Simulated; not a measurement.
Start from `CCB(CC)CC` and change one atom or group to get `CCB(F)CC`.

PBE0-D4/def2-TZVP geometries, multiplicity 1. Each molecule was computed in one conformer, which needn't be the lowest.

| property | `CCB(CC)CC` |
| --- | --- |
| size of the dipole moment (ωB97M-V/def2-TZVPP) / D | 0.11 |
| HOMO–LUMO gap (PBE/def2-TZVPP) / eV | 5.24 |
| LUMO energy (PBE0/def2-TZVPP) / eV | -0.28 |
| LUMO energy (ωB97M-V/def2-TZVPP) / eV | 1.61 |
| size of the dipole moment (B3LYP/def2-TZVPP) / D | 0.11 |
| size of the dipole moment (PBE/def2-TZVPP) / D | 0.12 |

(1) Give the same properties after the change, and the shifts. (Best estimate.)

Results:

(1) The calculation gave: 
```csv
property,`CCB(F)CC`,shift
size of the dipole moment (ωB97M-V/def2-TZVPP) / D,1.30,1.19
HOMO–LUMO gap (PBE/def2-TZVPP) / eV,5.78,0.54
LUMO energy (PBE0/def2-TZVPP) / eV,0.12,0.40
LUMO energy (ωB97M-V/def2-TZVPP) / eV,1.97,0.36
size of the dipole moment (B3LYP/def2-TZVPP) / D,1.32,1.21
size of the dipole moment (PBE/def2-TZVPP) / D,1.25,1.13
```

With PBE0 the HOMO falls by 0.28 eV and the LUMO rises by 0.40 eV, so the gap widens by about 0.68 eV. PBE moves the HOMO by -0.18 eV and ωB97M-V by -0.28 eV. Dipoles are sizes alone; their direction can turn.

B3LYP here is the variant with VWN-RPA as its local correlation; programs differ in this.

Positive LUMOs are unbound, so they and the gaps depend on the basis.

Wall-clock times of runs on species here (16 to 22 atoms): PBE0-D4/def2-TZVPP single point (2 runs), 3.3 to 4.8 s each on 2 to 4 threads, plus one NVIDIA H100 GPU for one of the runs; PBE0-D4/def2-TZVP vibrational analysis, 3.4 min on 4 threads. They ran on AMD EPYC 7R13 or Intel Xeon 6975P-C. The hosts and some GPUs were shared with other jobs. The program was a development build.
